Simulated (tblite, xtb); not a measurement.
C$_{4}$H$_{12}$Cl$_{2}$In$_{2}$, singlet, at a GFN2-xTB geometry (such geometries of metal compounds can be far from the true shape). Base run: xtb with GFN1-xTB.

Geometry (Å):
```xyz
20

In     1.8910    -0.0049     0.0101
In    -1.8899     0.0047    -0.0091
Cl     0.0041     1.6914    -0.0041
C      2.4768    -0.0082     2.1523
H      2.9458    -0.9573     2.4026
H      1.5732     0.1237     2.7448
H      3.1693     0.8062     2.3521
C      2.5049    -0.0044    -2.1242
H      3.1517    -0.8550    -2.3265
H      3.0313     0.9191    -2.3556
H      1.6031    -0.0757    -2.7299
Cl    -0.0038    -1.6920    -0.0028
C     -2.4978     0.0122     2.1269
H     -3.2087    -0.7885     2.3171
H     -2.9503     0.9700     2.3747
H     -1.6035    -0.1393     2.7290
C     -2.4895     0.0022    -2.1473
H     -3.0150    -0.9213    -2.3806
H     -1.5845     0.0730    -2.7481
H     -3.1352     0.8528    -2.3536
```
All else is at xtb's defaults.
Base energy -26.56131 Eh.

Programs used: tblite, xtb; a row that names a program was run with it.

Variants of this job, named by their change:

```tsv
change	ΔE vs base (kcal/mol)	HOMO-LUMO gap (eV)	dipole (D)	G_solv (kcal/mol)	SCF cycles
base	0.000	4.17	0.02	-	9
alpb = acetonitrile	…	4.17	0.02	…	9
program = tblite; method = gfn1; option = --spin-polarized	0.000	-	-	-	-
acc = 0.0001	0.000	4.17	0.02	-	14
etemp = 5000	-0.549	4.17	0.02	-	9
file = coord	0.000	4.17	0.02	-	9
acc = 1000	0.011	4.17	0.02	-	5
alpb = ch2cl2	…	4.17	0.02	…	9
program = tblite; method = gfn1; option = (--efield, 0,0,0.1)	-0.231	-	-	-	-
```

**Question.** What belongs in the gaps?

**Answer.** 
- alpb = acetonitrile, ΔE vs base (kcal/mol): -9.71
- alpb = acetonitrile, G_solv (kcal/mol): -9.84
- alpb = ch2cl2, ΔE vs base (kcal/mol): -11.92
- alpb = ch2cl2, G_solv (kcal/mol): -12.02

ALPB and GBSA are two models with their own fitted parameters for each solvent, which aren't always the measured dielectric constant.
